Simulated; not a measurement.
Reaction (ligand exchange at a Ge–Cl bond): `[CH3][GeH]([SH])[Cl]` + H–F → `[CH3][GeH]([F])[SH]` + HCl

Gas-phase electronic energies from the program, PBE0-D4/def2-TZVP geometries. CCSD(T)/CBS adds triple-zeta CCSD(T) − MP2 to the extrapolated MP2 energy (def2 sets, frozen cores). This one scheme is used for every species. Functionals use def2-TZVPP. B3LYP here is the variant with VWN-RPA as its local correlation; programs differ in this. For Ge outer-core shells are correlated without core-valence functions, which leaves a few kJ/mol of doubt a bond. Scalar relativity is left out up to krypton. One conformer a species, not always the lowest.

`[CH3][GeH]([SH])[Cl]`:

Cartesian coordinates in Å:
```
C 0.571 -0.739 0.821
Ge -0.190 -0.006 -0.803
S -0.139 2.206 -0.829
Cl -2.240 -0.698 -0.890
H 1.612 -0.428 0.912
H 0.514 -1.827 0.793
H 0.009 -0.377 1.682
H 0.483 -0.455 -2.106
H -0.619 2.324 0.420
```

H–F:

```xyz
2

F    -0.011   -0.386   -0.250
H     0.011    0.386    0.250
```

`[CH3][GeH]([F])[SH]`:

```xyz
9

C     0.304   -0.154    1.174
Ge   -0.219   -0.480   -0.660
F    -1.960   -0.603   -0.630
S     0.347    1.163   -2.021
H     1.389   -0.065    1.245
H    -0.155    0.771    1.525
H    -0.035   -0.978    1.803
H     0.281   -1.780   -1.301
H     0.047    2.126   -1.134
```

HCl:

Cartesian coordinates in Å:
```
Cl -0.548 0.328 0.027
H 0.548 -0.328 -0.027
```

```csv
level,ΔE (kcal/mol),difference from CCSD(T)/CBS
ωB97M-V,2.4,-1.2
PBE0,3.3,-0.3
B3LYP,0.8,-2.8
r2SCANh,2.3,-1.3
LC-ωPBE,1.2,-2.4
RPA@PBE/def2-TZVPP,1.7,-1.9
HF/def2-TZVPP,1.0,-2.6
CCSD/def2-TZVPP,2.4,-1.2
HF/def2-QZVPP,0.5,-3.1
MP2/CBS(def2),5.2,1.6
CCSD(T)/CBS,3.6,0
```

What do rigid-rotor, harmonic-oscillator terms from PBE0-D4/def2-TZVP frequencies (298.15 K, 1 bar) make of the CCSD(T)/CBS value? (Best estimate.)

Computed: ΔZPE = -1.1 kcal/mol, ΔH = +2.3 kcal/mol, ΔS = 2 J/(mol·K), ΔG = +2.1 kcal/mol.

Largest T1 diagnostic among the species: 0.011.

From BLYP to BHLYP (50 % exact exchange), in def2-TZVPP and without D4, ΔE moves by +1.4 kcal/mol. Leaving LDA and LC-ωPBE aside and taking each functional with its dispersion term where it has one, the values, not all of them listed here, spread over 3.3 kcal/mol, from CAM-B3LYP-D4 to HSE06-D4. The D4 term adds +1.6 kcal/mol with B3LYP and +0.9 kcal/mol with PBE0; it sums over pairs of atoms, weighted by their polarisabilities, and B3LYP, whose exchange is more repulsive, gets the larger term.

CCSD(T)/CBS has its own doubt, a few kJ/mol and more with outer-core shells, so smaller differences from it don't rank the levels.

Wall times of runs on species here (2 to 9 atoms): CCSD(T)/def2-QZVPP single point (2 runs), 0.75 to 0.95 s each on 2 threads; CAM-B3LYP-D4/def2-TZVPP single point (4 runs), 0.2 to 6 s each on 2 to 4 threads; CCSD(T)/def2-TZVPP single point (4 runs), 0.25 to 47 s each on 2 to 4 threads, plus one NVIDIA H100 GPU for one of the runs; LC-wPBE/def2-TZVPP single point (2 runs), 1.4 to 4.2 s each on 2 to 4 threads; PBE0-D4/def2-TZVP relaxation (4 runs), 0.65 to 12 s each on 2 to 4 threads, plus one NVIDIA H100 GPU for one of the runs; PBE0-D4/def2-TZVP vibrational analysis (4 runs), 1.2 to 62 s each on 2 to 4 threads, plus one NVIDIA H100 GPU for one of the runs. They ran on AMD EPYC 7R13 or Intel Xeon Platinum 8581C (where recorded). Some hosts and some GPUs were shared, so the times are rough. The program was a development build.
